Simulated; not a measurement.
Reactions of BrClH$_{4}$Si$_{2}$ (`[SiH3][SiH](Cl)Br`).

Calculated with an electronic-structure code (gas phase, PBE0-D4/def2-TZVP geometries, no zero-point term in ΔE). CBS: MP2 limit from def2 TZ/QZ plus the TZ coupled-cluster correction, frozen cores. This one scheme is used for every species, atoms too. Functionals use def2-TZVPP. B3LYP here is the variant with VWN-RPA as its local correlation; programs differ in this. No spin–orbit coupling; open shells (•) take unrestricted orbitals. Spin–orbit coupling would lower the free atoms: a little for Cl. For Br, Ge outer-core shells are correlated without core-valence functions, so the limit isn't a true one: a few kJ/mol of doubt a bond, and 10 to 20 or more in all where bonds break to atoms. Scalar relativity is left out up to krypton. One conformer a species, not always the lowest.

| reaction | B2PLYP (eV) | B3LYP-D4 (eV) | PBE0-D4 (eV) | CCSD(T)/CBS(def2) (eV) |
| --- | --- | --- | --- | --- |
| `[SiH3][SiH](Cl)Br` + H₂ → `[SiH3][SiH2]Cl` + HBr | 0.74 | 0.79 | 0.80 | 0.82 |
| `[SiH3][SiH](Cl)Br` + `N=C(F)F` → `FC(F)=N[SiH3]` + `Cl[SiH2]Br` | -0.55 | -0.47 | -0.34 | -0.48 |
| `[SiH3][SiH](Cl)Br` + H₂O → `O[SiH]([SiH3])Cl` + HBr | -0.08 | -0.05 | 0.05 | 0.03 |
| `[SiH3][SiH](Cl)Br` + H₂O → `O[SiH](Cl)Br` + SiH₄ | -1.20 | -1.11 | -0.97 | -1.09 |
| `[SiH3][SiH](Cl)Br` → `[SiH3]Br` + `[SiH]Cl` | 1.96 | 2.02 | 2.26 | 2.08 |
| `[SiH3][SiH](Cl)Br` → Cl• + `[SiH3][SiH]Br`• | 4.51 | 4.48 | 4.59 | 4.73 |
| `[SiH3][SiH](Cl)Br` + CH₄ → `C[SiH](Cl)Br` + SiH₄ | -0.08 | -0.02 | 0.02 | -0.07 |
| `[SiH3][SiH](Cl)Br` + H–F → `F[SiH]([SiH3])Cl` + HBr | -0.48 | -0.44 | -0.31 | -0.35 |
| `[SiH3][SiH](Cl)Br` + `O[SiH3]` → `[SiH3]O[SiH]([SiH3])Cl` + HBr | -0.23 | -0.27 | -0.14 | -0.20 |
| `[SiH3][SiH](Cl)Br` + `S[CH2][GeH3]` → `[SiH3]S[CH2][GeH3]` + `Cl[SiH2]Br` | -0.56 | -0.50 | -0.46 | -0.55 |

Largest T1 diagnostic: 0.013, for `[SiH]Cl`.

Wall-clock times of runs on species here (2 to 12 atoms): PBE0-D4/def2-TZVPP single point (22 runs), 0.05 to 6 s each; B3LYP-D4/def2-TZVPP single point (22 runs), 0.1 to 8.5 s each; PBE0-D4/def2-TZVP relaxation (22 runs), 0.15 s to 2.1 min each; CCSD(T)/def2-TZVPP single point (22 runs), 0.1 s to 3.7 min each; PBE0-D4/def2-TZVP vibrational analysis (22 runs), 0.15 s to 3.6 min each. They ran on 2 to 4 threads of various AMD EPYC, Arm Neoverse and Intel Xeon processors (where recorded). Some hosts were shared, so the times are rough. The program was a development build.
